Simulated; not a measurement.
Values are calculated unless marked as measured or tabulated.
Task: U LXX, 23 electrons, occupied as [Ar] 3d5. Code: a radial shooting solver on a logarithmic mesh with Libxc functionals. Model: non-relativistic Kohn-Sham, LDA (Slater exchange, Perdew-Wang correlation), spin-unpolarised, spherical densities, point nucleus; relativity is left out, which matters for an element this heavy. Some entries of the table are withheld. Estimate them.

orbital  occ.  eigenvalue (eV)  r(max) (bohr)
1s          2        -105490.9        0.01092
2s          2        -22362.12        0.05891
2p          6              (1)            (2)
3s          2        -8807.644         0.1552
3p          6        -8581.740         0.1449
3d          5              (3)            (4)

Result: 
(1) 2p eigenvalue (eV): -21841.41
(2) 2p r(max) (bohr): 0.04556
(3) 3d eigenvalue (eV): -8194.474
(4) 3d r(max) (bohr): 0.1118

Cost: the run behind this took 0.06 s of wall time on one thread (processor not recorded).
